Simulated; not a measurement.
Relaxation of AlI2 (intended: SMILES [I][Al][I]; every atom displaced at random, sigma 0.20 A). Method: B3LYP (VWN5)/def2-TZVP with def2 ECPs, unrestricted.

Input:
```yaml
crystal:
  periodic: [false, false, false]
  atoms:
    - { symbol: Al, position_ang: [-0.0022, -0.041, 0.0197] }
    - { symbol: I, position_ang: [-0.1984, 1.9159, -1.4222] }
    - { symbol: I, position_ang: [0.2006, -1.8749, 1.4025] }
basis:
  gaussian: { orbitals: def2-TZVP }
hamiltonian:
  xc: b3lyp5
magnetization:
  spin_polarized: true
  initial_magnetization: 1
relax:
  f_tol: 0.004
  max_steps: 150
  escape_saddle: false
```

Output:

```
[...]
[...]
integrals: 0.06 GiB planned
1081 factors; their error is unknown
mean field: 0.81 GiB planned
mean field evaluation 1: about -22798.8679 eV, gradient 8.4e0 eV
mean field evaluation 2: about -22798.9225 eV, gradient 9.0e0 eV
mean field evaluation 4: about -22799.2767 eV, gradient 9.2e-1 eV
mean field evaluation 8: about -22799.7225 eV, gradient 5.6e-1 eV
mean field evaluation 16: about -22799.7229 eV, gradient 7.7e-4 eV
mean field -22799.72293839 eV, -837.8743637786 hartree, gradient 1.6e-5 eV, S^2 0.753816; 2 other end points of the search recorded, 0 dependent functions left out
the calculation of the forces begins
reference -22799.72313967 eV, -837.8743711754 hartree; 32, 31 occupied and 105, 106 virtual orbitals, 1081 factors
relax step   1: F+E_penalty+E_count = -22799.72293839 eV  Δ(F+E_penalty+E_count) = +0.000e0 eV  max|allowed force component| = 2.717e0 eV/Å  Δτ_max = 0.0000 Å  (53 SCF iters, accepted)
these checks for a lower state are left out or cut short: starts, cluster_reference, orbital_swaps, neighbouring_geometries, increment
integrals: 0.06 GiB planned
1081 factors; their error is unknown
mean field: 0.80 GiB planned
mean field evaluation 32: about -22799.7969 eV, gradient 8.0e-3 eV
mean field -22800.24868281 eV, -837.8936845298 hartree, gradient 1.3e-5 eV, S^2 0.754019; 0 other end points of the search recorded, 0 dependent functions left out
the calculation of the forces begins
reference -22800.24888823 eV, -837.8936920787 hartree; 32, 31 occupied and 105, 106 virtual orbitals, 1081 factors
relax step   2: F+E_penalty+E_count = -22800.24868281 eV  Δ(F+E_penalty+E_count) = -5.257e-1 eV  max|allowed force component| = 4.069e-1 eV/Å  Δτ_max = 0.1959 Å  (42 SCF iters, accepted)
these checks for a lower state are left out or cut short: starts, cluster_reference, orbital_swaps, neighbouring_geometries, increment
integrals: 0.06 GiB planned
1081 factors; their error is unknown
mean field: 0.81 GiB planned
mean field -22800.30417069 eV, -837.8957236716 hartree, gradient 1.1e-5 eV, S^2 0.754389; 0 other end points of the search recorded, 0 dependent functions left out
the calculation of the forces begins
reference -22800.30437704 eV, -837.8957312550 hartree; 32, 31 occupied and 105, 106 virtual orbitals, 1081 factors
relax step   3: F+E_penalty+E_count = -22800.30417069 eV  Δ(F+E_penalty+E_count) = -5.549e-2 eV  max|allowed force component| = 2.999e-1 eV/Å  Δτ_max = 0.1162 Å  (42 SCF iters, accepted)
these checks for a lower state are left out or cut short: starts, cluster_reference, orbital_swaps, neighbouring_geometries, increment
integrals: 0.06 GiB planned
1081 factors; their error is unknown
mean field: 0.80 GiB planned
mean field -22800.44060620 eV, -837.9007375840 hartree, gradient 8.4e-6 eV, S^2 0.754726; 0 other end points of the search recorded, 0 dependent functions left out
the calculation of the forces begins
reference -22800.44081262 eV, -837.9007451698 hartree; 32, 31 occupied and 105, 106 virtual orbitals, 1081 factors
relax step   4: F+E_penalty+E_count = -22800.44060620 eV  Δ(F+E_penalty+E_count) = -1.364e-1 eV  max|allowed force component| = 3.141e-1 eV/Å  Δτ_max = 0.2000 Å  (41 SCF iters, accepted)
these checks for a lower state are left out or cut short: starts, cluster_reference, orbital_swaps, neighbouring_geometries, increment
integrals: 0.06 GiB planned
1081 factors; their error is unknown
mean field: 0.81 GiB planned
mean field evaluation 64: about -22800.5887 eV, gradient 1.7e-5 eV
mean field -22800.58871049 eV, -837.9061803163 hartree, gradient 1.7e-5 eV, S^2 0.754415; 0 other end points of the search recorded, 0 dependent functions left out
the calculation of the forces begins
reference -22800.58891706 eV, -837.9061879078 hartree; 32, 31 occupied and 105, 106 virtual orbitals, 1081 factors
relax step   5: F+E_penalty+E_count = -22800.58871049 eV  Δ(F+E_penalty+E_count) = -1.481e-1 eV  max|allowed force component| = 4.046e-1 eV/Å  Δτ_max = 0.1952 Å  (39 SCF iters, accepted)
these checks for a lower state are left out or cut short: starts, cluster_reference, orbital_swaps, neighbouring_geometries, increment
integrals: 0.06 GiB planned
1081 factors; their error is unknown
mean field: 0.81 GiB planned
mean field -22800.71690704 eV, -837.9108914528 hartree, gradient 2.0e-5 eV, S^2 0.753778; 0 other end points of the search recorded, 0 dependent functions left out
the calculation of the forces begins
reference -22800.71711215 eV, -837.9108989902 hartree; 32, 31 occupied and 105, 106 virtual orbitals, 1081 factors
relax step   6: F+E_penalty+E_count = -22800.71690704 eV  Δ(F+E_penalty+E_count) = -1.282e-1 eV  max|allowed force component| = 3.528e-1 eV/Å  Δτ_max = 0.1959 Å  (39 SCF iters, accepted)
these checks for a lower state are left out or cut short: starts, cluster_reference, orbital_swaps, neighbouring_geometries, increment
integrals: 0.06 GiB planned
1081 factors; their error is unknown
mean field: 0.81 GiB planned
mean field -22800.74254903 eV, -837.9118337784 hartree, gradient 2.0e-5 eV, S^2 0.753378; 0 other end points of the search recorded, 0 dependent functions left out
the calculation of the forces begins
reference -22800.74275141 eV, -837.9118412158 hartree; 32, 31 occupied and 105, 106 virtual orbitals, 1081 factors
relax step   7: F+E_penalty+E_count = -22800.74254903 eV  Δ(F+E_penalty+E_count) = -2.564e-2 eV  max|allowed force component| = 2.323e-1 eV/Å  Δτ_max = 0.1835 Å  (39 SCF iters, accepted)
these checks for a lower state are left out or cut short: starts, cluster_reference, orbital_swaps, neighbouring_geometries, increment
integrals: 0.06 GiB planned
1081 factors; their error is unknown
mean field: 0.81 GiB planned
mean field -22800.75697579 eV, -837.9123639523 hartree, gradient 1.6e-5 eV, S^2 0.753257; 0 other end points of the search recorded, 0 dependent functions left out
the calculation of the forces begins
reference -22800.75717852 eV, -837.9123714023 hartree; 32, 31 occupied and 105, 106 virtual orbitals, 1081 factors
relax step   8: F+E_penalty+E_count = -22800.75697579 eV  Δ(F+E_penalty+E_count) = -1.443e-2 eV  max|allowed force component| = 3.753e-2 eV/Å  Δτ_max = 0.0865 Å  (35 SCF iters, accepted)
these checks for a lower state are left out or cut short: starts, cluster_reference, orbital_swaps, neighbouring_geometries, increment
integrals: 0.06 GiB planned
1081 factors; their error is unknown
mean field: 0.81 GiB planned
mean field evaluation 96: about -22800.7576 eV, gradient 1.1e-3 eV
mean field -22800.75758318 eV, -837.9123862734 hartree, gradient 1.8e-5 eV, S^2 0.753211; 0 other end points of the search recorded, 0 dependent functions left out
the calculation of the forces begins
reference -22800.75778556 eV, -837.9123937107 hartree; 32, 31 occupied and 105, 106 virtual orbitals, 1081 factors
relax step   9: F+E_penalty+E_count = -22800.75758318 eV  Δ(F+E_penalty+E_count) = -6.074e-4 eV  max|allowed force component| = 7.599e-3 eV/Å  Δτ_max = 0.0191 Å  (36 SCF iters, accepted)
these checks for a lower state are left out or cut short: starts, cluster_reference, orbital_swaps, neighbouring_geometries, increment
integrals: 0.06 GiB planned
1081 factors; their error is unknown
mean field: 0.81 GiB planned
mean field -22800.75759999 eV, -837.9123868911 hartree, gradient 1.6e-5 eV, S^2 0.753207; 0 other end points of the search recorded, 0 dependent functions left out
the calculation of the forces begins
reference -22800.75780238 eV, -837.9123943286 hartree; 32, 31 occupied and 105, 106 virtual orbitals, 1081 factors
relax step  10: F+E_penalty+E_count = -22800.75759999 eV  Δ(F+E_penalty+E_count) = -1.681e-5 eV  max|allowed force component| = 6.579e-4 eV/Å  Δτ_max = 0.0025 Å  (37 SCF iters, accepted)
integrals: 0.06 GiB planned
1081 factors; their error is unknown
mean field: 0.81 GiB planned
mean field evaluation 128: about -22800.7576 eV, gradient 1.1e-3 eV
mean field -22800.75759999 eV, -837.9123868911 hartree, gradient 1.7e-5 eV, S^2 0.753207; 1 other end points of the search recorded, 0 dependent functions left out
the calculation of the forces begins
reference -22800.75780238 eV, -837.9123943286 hartree; 32, 31 occupied and 105, 106 virtual orbitals, 1081 factors
Total energy: -22800.75780238 eV, -837.9123943286 hartree
Atom 0 at    -0.462480    -0.438945    -0.520092 Å, force     0.000444     0.000415     0.000503 eV/Å
Atom 1 at     0.043223     1.971667    -1.051573 Å, force    -0.000172    -0.000658     0.000088 eV/Å
Atom 2 at     0.419256    -1.532722     1.571665 Å, force    -0.000271     0.000243    -0.000590 eV/Å
Dipole moment:    -0.136033    -0.129110    -0.152979 e Å
```

Vibrations at the relaxed geometry, end of the output:

```
these checks for a lower state are left out or cut short: stability, starts, cluster_reference, orbital_swaps, neighbouring_geometries, increment
integrals: 0.06 GiB planned
1081 factors; their error is unknown
mean field: 0.81 GiB planned
mean field evaluation 64: about -22800.7576 eV, gradient 1.8e-6 eV
mean field -22800.75758825 eV, -837.9123864595 hartree, gradient 1.8e-6 eV, S^2 0.753201; 0 other end points of the search recorded, 0 dependent functions left out
the calculation of the forces begins
reference -22800.75779060 eV, -837.9123938960 hartree; 32, 31 occupied and 105, 106 virtual orbitals, 1081 factors
Total energy: -22800.75780238 eV, -837.9123943286 hartree
Atom 0 at    -0.462480    -0.438944    -0.520092 Å, force     0.000443     0.000421     0.000498 eV/Å
Atom 1 at     0.043223     1.971666    -1.051573 Å, force    -0.000173    -0.000661     0.000088 eV/Å
Atom 2 at     0.419256    -1.532722     1.571665 Å, force    -0.000270     0.000241    -0.000587 eV/Å
Dipole moment:    -0.136033    -0.129110    -0.152979 e Å
Vibrations: 65.65 261.50 374.18 cm⁻¹, zero-point energy 0.043477 eV
```

Outcome: the intended bonds are there; minimum. Spin–orbit coupling is left out, which matters for heavy atoms. <S²> = 0.75. Bonds are judged by distance (1.2 times the sum of covalent radii, 1.32 for bridging hydrogen, 1.5 where pieces are held stiffly; atoms across a flat four-ring of two O, N, S or halogen bridges, and doubly bridged s-block atoms, are not joined).
